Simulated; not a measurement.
Gas-phase electronic energies from the program, PBE0-D4/def2-TZVP geometries. CCSD(T)/CBS adds triple-zeta CCSD(T) − MP2 to the extrapolated MP2 energy (def2 sets, frozen cores). This one scheme is used for every species. Functionals use def2-TZVPP. One conformer a species, not always the lowest.

`B[CH2][AlH][CH3]` + `C[SiH2]N` → `[CH3][AlH][NH][SiH2]C` + `BC`  (ligand exchange at the Al–C bond)

Task: Is it downhill or uphill in electronic energy at CCSD(T)/CBS, and by how much? (An estimate is asked.)

Result: Computed: Downhill: ΔE = -72.6 kJ/mol.

Task: What do these levels give: revPBE-D4, BHLYP-D4, PBE0, HF/def2-SVP, HF/def2-TZVPP, CCSD/CBS(def2)? (Estimate.)

Result: the program gave: revPBE-D4 -63.2, BHLYP-D4 -79.9, PBE0 -64.6, HF/def2-SVP -94.1, HF/def2-TZVPP -88.1, CCSD/CBS(def2) -74.9 kJ/mol.

Largest T1 diagnostic among the species: 0.011.

In def2-TZVPP, CCSD(T) changes the Hartree–Fock value by +13.6 kJ/mol (the triples alone add +2.2 kJ/mol) and MP2 changes it by +13.6 kJ/mol. From PBE to PBE0 (25 % exact exchange), in def2-TZVPP and without D4, ΔE moves by −3.7 kJ/mol.

Wall times of runs on species here (7 to 15 atoms): revPBE-D4/def2-TZVPP single point (4 runs), 1.1 to 2.1 s each; CCSD(T)/def2-TZVPP single point (4 runs), 7 s to 3.5 min each. They ran on 2 to 4 threads of AMD EPYC 9R45 or Intel Xeon 6975P-C (where recorded). Some hosts were shared, and the program was a development build.
